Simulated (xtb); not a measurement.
xtb input (GFN1-xTB):

```bash
xtb mol.xyz --gfn 1 --sp --chrg -1 --uhf 0
```
mol.xyz:
```
17

C      2.82748433    -0.02553496     0.51953316
C      1.68602300     0.58615309    -0.29430073
C      0.30340711     0.01517412     0.03501591
C     -0.82427356     0.62394203    -0.77556287
C     -2.05243051     0.14696739    -0.50674466
C     -2.42292659    -0.92795738     0.51450513
H      3.79979994     0.40695600     0.25834617
H      2.67158017     0.12880057     1.59234877
H      2.88961111    -1.10677759     0.35788584
H      1.65292829     1.67029135    -0.14312899
H      1.86758468     0.44558036    -1.36506368
H      0.13819983     0.15147974     1.12372899
H      0.35490301    -1.08387481    -0.10794803
H     -2.92005044     0.53777946    -1.05178131
H     -2.13808332    -0.64861316     1.53954771
H     -3.50171068    -1.12882607     0.52406141
H     -1.91846521    -1.88526150     0.31732736
```

Output:

```
           -------------------------------------------------
          |                Calculation Setup                |
           -------------------------------------------------

           -------------------------------------------------
          |                 G F N 1 - x T B                 |
           -------------------------------------------------

        Reference                      10.1021/acs.jctc.7b00118
      * Hamiltonian:
        H0-scaling (s, p, d)           1.850000    2.250000    2.000000
        zeta-weighting                 0.000000
      * Dispersion:
        s8                             2.400000
        a1                             0.630000
        a2                             5.000000
        s9                             0.000000
      * Repulsion:
        kExp                           1.500000
        rExp                           1.000000
      * Coulomb:
        alpha                          2.000000
        third order                    atomic
        anisotropic                    false
      * Halogen bond correction:
        rad-scale                      1.300000
        damping                        0.440000

          ...................................................
          :                      SETUP                      :
          :.................................................:
          :  # basis functions                  46          :
          :  # atomic orbitals                  46          :
          :  # shells                           34          :
          :  # electrons                        36          :
          :  # halogen bonds                     0          :
          :  max. iterations                   250          :
          :  Hamiltonian                  GFN1-xTB          :
          :  restarted?                      false          :
          :  GBSA solvation                  false          :
          :  PC potential                    false          :
          :  electronic temp.          300.0000000     K    :
          :  accuracy                    1.0000000          :
          :  -> integral cutoff          0.2500000E+02      :
          :  -> integral neglect         0.1000000E-07      :
          :  -> SCF convergence          0.1000000E-05 Eh   :
          :  -> wf. convergence          0.2000000E-04 e    :
          :  Broyden damping             0.4000000          :
          :  net charge                         -1          :
          :  unpaired electrons                  0          :
          ...................................................

 iter      E             dE          RMSdq      gap      omega  full diag
   1    -18.9564559 -0.189565E+02  0.843E+00    3.79       0.0  T
   2    -18.9917926 -0.353368E-01  0.505E+00    3.63       1.0  T
   3    -18.9932093 -0.141662E-02  0.722E-01    3.09       1.0  T
   4    -18.9948442 -0.163499E-02  0.938E-02    3.21       1.0  T
   5    -18.9949041 -0.598528E-04  0.140E-02    3.25       1.7  T
   6    -18.9949054 -0.125683E-05  0.437E-03    3.26       5.5  T
   7    -18.9949055 -0.118016E-06  0.100E-03    3.27      24.1  T
   8    -18.9949055 -0.414311E-08  0.188E-04    3.27     129.3  T
   9    -18.9949055 -0.184155E-09  0.287E-05    3.27     845.6  T

   *** convergence criteria satisfied after 9 iterations ***

         #    Occupation            Energy/Eh            Energy/eV
      -------------------------------------------------------------
         1        2.0000           -0.4933058             -13.4235
       ...           ...                  ...                  ...
        12        2.0000           -0.3051354              -8.3032
        13        2.0000           -0.2911350              -7.9222
        14        2.0000           -0.2852186              -7.7612
        15        2.0000           -0.2848660              -7.7516
        16        2.0000           -0.2362784              -6.4295
        17        2.0000           -0.1637558              -4.4560
        18        2.0000           -0.1104054              -3.0043 (HOMO)
        19                          0.0098038               0.2668 (LUMO)
        20                          0.0240573               0.6546
        21                          0.0506613               1.3786
        22                          0.0598463               1.6285
        23                          0.0669469               1.8217
       ...                                ...                  ...
        46                          0.8021497              21.8276
      -------------------------------------------------------------
                  HL-Gap            0.1202093 Eh            3.2711 eV
             Fermi-level           -0.0503008 Eh           -1.3688 eV

 SCC (total)                   0 d,  0 h,  0 min,  0.013 sec
 SCC setup                      ...        0 min,  0.000 sec (  0.810%)
 Dispersion                     ...        0 min,  0.000 sec (  0.443%)
 classical contributions        ...        0 min,  0.000 sec (  0.233%)
 integral evaluation            ...        0 min,  0.003 sec ( 23.988%)
 iterations                     ...        0 min,  0.003 sec ( 25.345%)
 molecular gradient             ...        0 min,  0.006 sec ( 48.009%)
 printout                       ...        0 min,  0.000 sec (  1.047%)

         :::::::::::::::::::::::::::::::::::::::::::::::::::::
         ::                     SUMMARY                     ::
         :::::::::::::::::::::::::::::::::::::::::::::::::::::
         :: total energy             -18.736624066965 Eh    ::
         :: gradient norm              0.034385486879 Eh/a0 ::
         :: HOMO-LUMO gap              3.271061475915 eV    ::
         ::.................................................::
         :: SCC energy               -18.994905476673 Eh    ::
         :: -> electrostatic           0.116111174592 Eh    ::
         :: repulsion energy           0.264018418016 Eh    ::
         :: dispersion energy         -0.005737008308 Eh    ::
         :: halogen bond corr.         0.000000000000 Eh    ::
         :: add. restraining           0.000000000000 Eh    ::
         :: total charge              -1.000000000000 e     ::
         :::::::::::::::::::::::::::::::::::::::::::::::::::::

           -------------------------------------------------
          |                Property Printout                |
           -------------------------------------------------

    * Orbital Energies and Occupations

         #    Occupation            Energy/Eh            Energy/eV
      -------------------------------------------------------------
         1        2.0000           -0.4933058             -13.4235
       ...           ...                  ...                  ...
         6        2.0000           -0.3816100             -10.3841
         7        2.0000           -0.3712268             -10.1016
         8        2.0000           -0.3482607              -9.4767
         9        2.0000           -0.3391338              -9.2283
        10        2.0000           -0.3371600              -9.1746
        11        2.0000           -0.3251057              -8.8466
        12        2.0000           -0.3051354              -8.3032
        13        2.0000           -0.2911350              -7.9222
        14        2.0000           -0.2852186              -7.7612
        15        2.0000           -0.2848660              -7.7516
        16        2.0000           -0.2362784              -6.4295
        17        2.0000           -0.1637558              -4.4560
        18        2.0000           -0.1104054              -3.0043 (HOMO)
        19                          0.0098038               0.2668 (LUMO)
        20                          0.0240573               0.6546
        21                          0.0506613               1.3786
        22                          0.0598463               1.6285
        23                          0.0669469               1.8217
        24                          0.0786631               2.1405
        25                          0.0968924               2.6366
        26                          0.1124474               3.0598
        27                          0.1182495               3.2177
        28                          0.1324766               3.6049
        29                          0.1447534               3.9389
       ...                                ...                  ...
        46                          0.8021497              21.8276
      -------------------------------------------------------------
                  HL-Gap            0.1202093 Eh            3.2711 eV
             Fermi-level           -0.0503008 Eh           -1.3688 eV

  Mulliken/CM5 charges         n(s)   n(p)   n(d)
     1C    -0.08593 -0.23560   1.006  3.080  0.000
     2C    -0.04129 -0.15234   1.026  3.015  0.000
     3C     0.01657 -0.08408   1.016  2.967  0.000
     4C    -0.50757 -0.52046   1.335  3.173  0.000
     5C    -0.06351 -0.12156   1.033  3.030  0.000
     6C    -0.09025 -0.23469   1.004  3.086  0.000
     7H    -0.01160  0.03875   1.012  0.000  0.000
     8H     0.00244  0.05353   0.998  0.000  0.000
     9H     0.00241  0.05350   0.998  0.000  0.000
    10H    -0.01043  0.04441   1.010  0.000  0.000
    11H    -0.01045  0.04439   1.010  0.000  0.000
    12H    -0.03022  0.02425   1.030  0.000  0.000
    13H    -0.03018  0.02429   1.030  0.000  0.000
    14H    -0.07292 -0.01894   1.073  0.000  0.000
    15H    -0.01538  0.03531   1.015  0.000  0.000
    16H    -0.03646  0.01378   1.036  0.000  0.000
    17H    -0.01524  0.03546   1.015  0.000  0.000

Wiberg/Mayer (AO) data.
largest (>0.10) Wiberg bond orders for each atom

 ---------------------------------------------------------------------------
     #   Z sym  total        # sym  WBO       # sym  WBO       # sym  WBO
 ---------------------------------------------------------------------------
     1   6 C    3.991 --     2 C    1.010     7 H    0.989     9 H    0.988
                             8 H    0.988
     2   6 C    3.981 --     1 C    1.010     3 C    0.988    10 H    0.979
                            11 H    0.979
     3   6 C    3.964 --     4 C    0.996     2 C    0.988    12 H    0.964
                            13 H    0.964
     4   6 C    3.148 --     5 C    1.950     3 C    0.996
     5   6 C    3.947 --     4 C    1.950     6 C    0.971    14 H    0.970
     6   6 C    3.973 --    16 H    0.990    17 H    0.980    15 H    0.980
                             5 C    0.971
     7   1 H    1.012 --     1 C    0.989
     8   1 H    1.013 --     1 C    0.988
     9   1 H    1.013 --     1 C    0.988
    10   1 H    1.032 --     2 C    0.979
    11   1 H    1.032 --     2 C    0.979
    12   1 H    1.016 --     3 C    0.964
    13   1 H    1.016 --     3 C    0.964
    14   1 H    1.034 --     5 C    0.970
    15   1 H    1.016 --     6 C    0.980
    16   1 H    1.017 --     6 C    0.990
    17   1 H    1.016 --     6 C    0.980
 ---------------------------------------------------------------------------

Topologies differ in total number of bonds
Writing topology from bond orders to xtbtopo.mol

 dipole moment from electron density (au)
     X       Y       Z
   1.5520  -1.1052   1.3885  total (Debye):    5.992

           -------------------------------------------------
          | TOTAL ENERGY              -18.736624066965 Eh   |
          | GRADIENT NORM               0.034385486879 Eh/α |
          | HOMO-LUMO GAP               3.271061475915 eV   |
           -------------------------------------------------

------------------------------------------------------------------------
------------------------------------------------------------------------
 total:
Note: The following floating-point exceptions are signalling: IEEE_DENORMAL
normal termination of xtb
 SCF:
```

It need not be the lowest isomer of its formula. Whether it binds its extra electron was not tested at this geometry.
